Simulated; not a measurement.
Gas-phase electronic energies from the program, PBE0-D4/def2-TZVP geometries. CCSD(T)/CBS is the MP2 limit (def2-TZVPP, def2-QZVPP) plus CCSD(T) − MP2 in def2-TZVPP, frozen cores. Functionals use def2-TZVPP. B3LYP here is the variant with VWN-RPA as its local correlation; programs differ in this. One conformer a species, not always the lowest.

Consider the formal exchange of groups at the Si–Cl bond: `CC#C[SiH2]Cl` + `C=C(C)C(C)=O` → `CC#C[SiH2]C` + `C=C(C)C(=O)Cl`.

| level | ΔE (eV) |
| --- | --- |
| PBE0-D4 | 0.96 |
| B3LYP-D4 | 0.97 |
| B3LYP | 0.97 |
| HF/def2-TZVPP | 1.28 |

**Question.** What does CCSD(T)/CBS give? (Estimate.)

**Answer.** The calculation gave: +1.05 eV. The listed levels differ from it by -0.09, -0.08, -0.08, 0.23 eV.

Largest T1 diagnostic among the species: 0.014.

From PBE to PBE0 (25 % exact exchange), in def2-TZVPP and without D4, ΔE moves by +0.13 eV. In def2-TZVPP, CCSD(T) changes the Hartree–Fock value by −0.26 eV (the triples alone add −0.07 eV) and MP2 changes it by −0.27 eV.

CCSD(T)/CBS has its own doubt, a few kJ/mol and more with outer-core shells, so smaller differences from it don't rank the levels.

Wall times of runs on species here (10 to 14 atoms): PBE0-D4/def2-TZVPP single point (4 runs), 2.4 to 3.9 s each; CCSD(T)/def2-TZVPP single point (4 runs), 1.9 to 19 min each. They ran on 4 threads of Arm Neoverse V1 or Arm Neoverse V2. The hosts were shared, and the program was a development build.
